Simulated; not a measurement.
Species: CH$_{8}$Si$_{2}$, SMILES `C[SiH2][SiH3]` (charge 0, multiplicity 1).

Q: Give a relaxed geometry from PBE0-D3(BJ)/def2-TZVP.

A: One answer among several that fit: the end point of this relaxation (other conformers can exist; outside a Z-matrix the atoms follow the SMILES, hydrogens last).
Bonds (Å): C1–Si2 1.877, C1–H4 1.092, C1–H5 1.092, C1–H6 1.092, Si2–Si3 2.340, Si2–H7 1.491, Si2–H8 1.491, Si3–H9 1.490, Si3–H10 1.490, Si3–H11 1.488. Angles (°): Si2–C1–H4 110.7, Si2–C1–H5 110.8, Si2–C1–H6 110.7, H4–C1–H5 108.2, H4–C1–H6 108.1, H5–C1–H6 108.2, C1–Si2–Si3 111.1, C1–Si2–H7 110.2, C1–Si2–H8 110.2, Si3–Si2–H7 108.9, Si3–Si2–H8 108.9, H7–Si2–H8 107.5, Si2–Si3–H9 110.2, Si2–Si3–H10 110.2, Si2–Si3–H11 111.6, H9–Si3–H10 107.9, H9–Si3–H11 108.4, H10–Si3–H11 108.4.
